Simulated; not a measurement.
Reactions of CH$_{8}$OSi$_{2}$, SMILES `CO[SiH2][SiH3]`.

Calculated with an electronic-structure code (gas phase, PBE0-D4/def2-TZVP geometries, no zero-point term in ΔE). CBS: MP2 limit from def2 TZ/QZ plus the TZ coupled-cluster correction, frozen cores. This one scheme is used for every species. DFT in def2-TZVPP. No spin–orbit coupling; open shells (•) take unrestricted orbitals. def2 core potentials past Kr. For As, Se, Sn outer-core shells are correlated without core-valence functions, which leaves a few kJ/mol of doubt a bond. Scalar relativity is left out up to krypton. One conformer a species, not always the lowest.

| reaction | B2PLYP (kJ/mol) | ωB97X-V (kJ/mol) | PBE-D4 (kJ/mol) | CCSD(T)/CBS(def2) (kJ/mol) |
| --- | --- | --- | --- | --- |
| `CO[SiH2][SiH3]` + `C[SeH]` → `CO[SiH2][Se]C` + SiH₄ | -75 | -72 | -68 | -79 |
| `CO[SiH2][SiH3]` + `BO` → `CO[SiH2]BO` + SiH₄ | 11 | 11 | 12 | 12 |
| `CO[SiH2][SiH3]` + `[OH][Sn][F]` → `[F][Sn][O][SiH3]` + `CO[SiH3]` | -120 | -113 | -87 | -115 |
| `CO[SiH2][SiH3]` + `N[SiH2]S` → `[SiH3]N[SiH2]S` + `CO[SiH3]` | -63 | -58 | -41 | -62 |
| `CO[SiH2][SiH3]` + `[NH2][AlH2]` → `[AlH2][NH][SiH2][SiH3]` + CH₃OH | 38 | 36 | 30 | 34 |
| `CO[SiH2][SiH3]` + `C[Se][AsH2]` → `CO[SiH2][Se]C` + `[SiH3][AsH2]` | -66 | -67 | -62 | -73 |
| `CO[SiH2][SiH3]` + `CCF` → `CC(F)[SiH2][SiH3]` + CH₃OH | 112 | 106 | 93 | 106 |
| `CO[SiH2][SiH3]` + `N=C(O)F` → `C/N=C(/O)F` + `O[SiH2][SiH3]` | -21 | -19 | -24 | -23 |
| `CO[SiH2][SiH3]` + `[SiH3]`• → `CO[SiH][SiH3]`• + SiH₄ | -13 | -13 | -18 | -11 |

Largest T1 diagnostic: 0.018, for `[OH][Sn][F]`.

Wall times of runs on species here (4 to 14 atoms): PBE-D4/def2-TZVPP single point (23 runs), 0.6 to 12 s each on 2 to 4 threads, plus one NVIDIA H100 GPU for one of the runs; PBE0-D4/def2-TZVP vibrational analysis (17 runs), 9 s to 2.9 min each on 2 to 4 threads, plus one NVIDIA H100 GPU for one of the runs. They ran on various AMD EPYC, Arm Neoverse and Intel Xeon processors (where recorded). Some hosts and some GPUs were shared, and the program was a development build.
